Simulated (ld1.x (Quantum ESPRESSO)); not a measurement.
**Pseudopotential generation for Pa (Z = 91): PAW, Wu–Cohen, scalar-relativistic.**

ld1.x (Quantum ESPRESSO) 7.5 input, shortened:

```
&input
   title='Pa', zed=91., rel=1, dft='WC', iswitch=3,
   config='[Rn] 5f2 6d1 7s2 7p0'
 /
 &inputp
   pseudotype=3, lpaw=.true., tm=.true., lloc=-2, rcloc=4.00,
   nlcc=.false.,
   which_augfun='BESSEL', rmatch_augfun=1.80
 /
8
6S  1  0   2.00   0.00  2.25  2.50  0.0
7S  2  0   2.00   0.00  2.25  2.50  0.0
6P  2  1   6.00   0.00  3.10  3.75  0.0
7P  3  1   0.00   0.00  3.10  3.75  0.0
6D  3  2   1.00   0.00  3.85  4.75  0.0
6D  3  2   0.00   0.35  3.85  4.75  0.0
5F  4  3   2.00   0.00  1.60  1.95  0.0
5F  4  3   0.00   0.20  1.60  1.95  0.0
 &test
   configts(1)='5f2 6s2 6p6 6d1 7s2 7p0'
 /
```

Results:

```json
{"Cutoffs needed": "35 Ry and 50 Ry (the cutoffs (Ry, on a coarse ladder) from which the occupation-weighted sum of valence levels, in a spherical-Bessel basis at the reference potential, stays within 10 and 1 mRy of its value at 400 Ry)", "Ghost test": "no extra level below or beside the all-electron valence levels (s, p, d, f tested) (spherical-Bessel basis up to 400 Ry, 20 bohr box)", "Configuration tests": "test run stopped at test 4 of 7 (negative rho), 3 before it not solved; not counted: 5f2 6s2 6p6 6d1 7s1 7p0 (solver errors, printed error -888 eV); 5f2 6s2 6p6 6d1 7s0 7p0 (solver errors, printed error -792 eV); 5f2 6s2 6p6 6d0 7s0 7p0 (solver errors, printed error -696 eV)", "Lowest eigenvalue of the overlap operator": "0.08 (p channel)"}
```

Generation and tests took about 3.8 s on one core of a shared server CPU.
